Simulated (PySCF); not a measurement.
Cost against size for one kind of job: GIAO PBE0/pcSseg-1 NMR shielding, non-relativistic, gas phase in PySCF; work: shieldings, ring-centre shieldings, charges and field gradients. Hardware: one thread, Arm Neoverse V1 (aarch64), no GPU, shared host. Other jobs ran on the host; a repeat could differ by tens of per cent or more.

| species (SMILES) | atoms | electrons | basis functions | SCF cycles | wall time |
| --- | --- | --- | --- | --- | --- |
| F[C@@H]1CC[C@@H](F)[SiH2]1 | 15 | 64 | 166 | 12 | 21 s |
| CCc1cnnnc1 | 15 | 58 | 171 | 14 | 20 s |
| C=Cc1nnc(C)[nH]1 | 15 | 58 | 171 | 14 | ? |
| c1cnn(C2CC2)n1 | 15 | 58 | 171 | 14 | ? |
| CC1=CC(Cl)=CCC1 | 17 | 68 | 188 | 14 | 26 s |
| FC1=C(C(F)(F)F)PCC1 | 15 | 86 | 202 | 14 | 34 s |
| ClB(Cl)[Si@H]1CC[SiH2]N1 | 16 | 94 | 204 | 14 | 37 s |
| FC(F)O[C@H]1C=C(C(F)(F)F)CO1 | 18 | 102 | 246 | 14 | 63 s |

Question: Estimate the withheld figures.

Answer: `C=Cc1nnc(C)[nH]1`: 22 s; `c1cnn(C2CC2)n1`: 21 s.

Question: Which species took longest, and how many times the shortest run?

Answer: `FC(F)O[C@H]1C=C(C(F)(F)F)CO1`, at 63 s: about 3.1 times the shortest (20 s).
